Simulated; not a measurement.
`[Cl][SnH2][SeH]` + CH₃OH → `C[O][SnH2][SeH]` + HCl  (ligand exchange at the Sn–Cl bond)

Calculated with an electronic-structure code (gas phase, PBE0-D4/def2-TZVP geometries, no zero-point term in ΔE). CCSD(T)/CBS is the MP2 limit (def2-TZVPP, def2-QZVPP) plus CCSD(T) − MP2 in def2-TZVPP, frozen cores. This one scheme is used for every species. Functionals use def2-TZVPP. Elements past krypton have def2 core potentials. For Se, Sn outer-core shells are correlated without core-valence functions, which leaves a few kJ/mol of doubt a bond. Scalar relativity is left out up to krypton. Each species was taken in one conformer, which may not be the lowest.

`[Cl][SnH2][SeH]`:

Cartesian coordinates in Å:
```
Cl -0.450 -1.573 -1.763
Sn 0.446 0.092 -0.396
Se -0.333 -0.257 1.968
H 2.132 -0.113 -0.428
H -0.137 1.556 -1.034
H -1.658 0.295 1.653
```

CH₃OH:

Cartesian coordinates in Å:
```
C 0.093 -0.174 -0.296
O -0.458 -0.004 0.989
H -0.041 -1.223 -0.565
H 1.167 0.049 -0.323
H -0.412 0.439 -1.053
H -0.349 0.913 1.248
```

`C[O][SnH2][SeH]`:

Z-matrix (Å, degrees):
```
C
O 1 1.405
H 1 1.100 2 112.4
H 1 1.098 2 112.3 3 122.2
H 1 1.094 2 108.2 3 -118.8
Sn 2 1.963 1 119.7 3 -63.2
Se 6 2.527 2 108.8 1 -55.2
H 6 1.696 2 103.6 1 -172.6
H 6 1.707 2 108.1 1 63.0
H 7 1.469 6 91.5 2 95.7
```

HCl:

Cartesian coordinates in Å:
```
Cl 0.193 -0.601 -0.099
H -0.193 0.601 0.099
```

**Question.** Is it downhill or uphill in electronic energy at CCSD(T)/CBS, and by how much? (An estimate is asked.)

**Answer.** The calculation gave: Uphill: ΔE = +68.5 kJ/mol.

**Question.** What do these levels give: B97M-V, BHLYP-D4, CAM-B3LYP-D4, PBE0, r2SCAN0, BHLYP, RPA@PBE/def2-TZVPP, CCSD/def2-SVP, CCSD(T)/def2-SVP, SCS-MP2/def2-TZVPP, CCSD/def2-TZVPP, HF/def2-QZVPP? (Best estimate.)

**Answer.** The program gave: B97M-V 71.2, BHLYP-D4 77.9, CAM-B3LYP-D4 69.9, PBE0 79.7, r2SCAN0 78.8, BHLYP 80.9, RPA@PBE/def2-TZVPP 60.6, CCSD/def2-SVP 70.0, CCSD(T)/def2-SVP 67.0, SCS-MP2/def2-TZVPP 66.8, CCSD/def2-TZVPP 68.5, HF/def2-QZVPP 87.8 kJ/mol.

Largest T1 diagnostic among the species: 0.012.

From BLYP to BHLYP (50 % exact exchange), in def2-TZVPP and without D4, ΔE moves by +9.5 kJ/mol. In def2-TZVPP, CCSD(T) changes the Hartree–Fock value by −22.8 kJ/mol (the triples alone add −3.3 kJ/mol) and MP2 changes it by −21.2 kJ/mol.

Wall times of runs on species here (2 to 10 atoms): PBE0-D4/def2-TZVPP single point (4 runs), 0.2 to 8 s each on 2 threads; CCSD(T)/def2-SVP single point (4 runs), 0.1 to 26 s each on 2 threads; B3LYP-D4/def2-TZVPP single point (4 runs), 0.25 to 13 s each on 2 threads; CCSD(T)/def2-TZVPP single point (4 runs), 0.25 to 73 s each on 2 threads, plus one NVIDIA H100 GPU for one of the runs; PBE0-D4/def2-TZVP relaxation (4 runs), 0.65 to 80 s each on 2 threads; PBE0-D4/def2-TZVP vibrational analysis (4 runs), 1.5 s to 7.6 min each on 2 threads. The processor wasn't recorded. Some GPUs were shared with other jobs. The program was a development build.
